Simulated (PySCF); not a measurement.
Si(F)(Br)(Me)(OH) (CH₄BrFOSi), SMILES C[Si](O)(F)Br. Atoms are numbered in the order given.

```xyz
9

C      2.0071    -0.2028    -1.0308
Si     0.1849    -0.1314    -0.7920
O     -0.4997    -1.5210    -1.3352
F     -0.4413     1.1276    -1.5964
Br    -0.3535     0.2111     1.3356
H      2.4382    -1.0267    -0.4440
H      2.4736     0.7396    -0.7097
H      2.2397    -0.3687    -2.0938
H     -1.4387    -1.6567    -1.1748
```

Geometry: PBE0-D3(BJ)/def2-SVP. The structure was generated by enumeration, and PubChem lists no compound with its InChIKey, so it may never have been made. One conformer was computed; it need not be the lowest.

The numbers are results of HF/def2-TZVP (PySCF), not measurements.

Atomic charges (e):

| atom | meta-Löwdin | Löwdin | Mulliken | IAO |
|---|---|---|---|---|
| C1 | -0.60 | -0.41 | -0.51 | -0.74 |
| Si2 | [?] | -0.17 | 1.07 | 1.64 |
| O3 | -0.80 | -0.13 | -0.64 | -0.85 |
| F4 | [?] | -0.05 | -0.41 | -0.59 |
| Br5 | [?] | 0.18 | -0.30 | -0.32 |
| H6 | 0.13 | 0.13 | 0.14 | 0.16 |
| H7 | 0.13 | 0.13 | 0.14 | 0.15 |
| H8 | 0.13 | 0.13 | 0.14 | 0.15 |
| H9 | 0.37 | 0.19 | 0.36 | 0.39 |

### Question
Fill in the missing entries. (An estimate is asked for; the answer gives what the named calculation found.)

### Answer

- Si2, meta-Löwdin: 1.53
- F4, meta-Löwdin: -0.56
- Br5, meta-Löwdin: -0.32

Computed Mayer and Wiberg (Löwdin basis) orders of the bonds:
| bond | Mayer | Wiberg |
|---|---|---|
| C1–Si2 | 1.05 | 1.20 |
| Si2–O3 | 1.13 | 1.64 |
| Si2–F4 | 0.97 | 1.59 |
| Si2–Br5 | 1.07 | 1.68 |
| C1–H6 | 0.95 | 0.90 |
| C1–H7 | 0.95 | 0.90 |
| C1–H8 | 0.95 | 0.89 |
| O3–H9 | 0.86 | 1.01 |
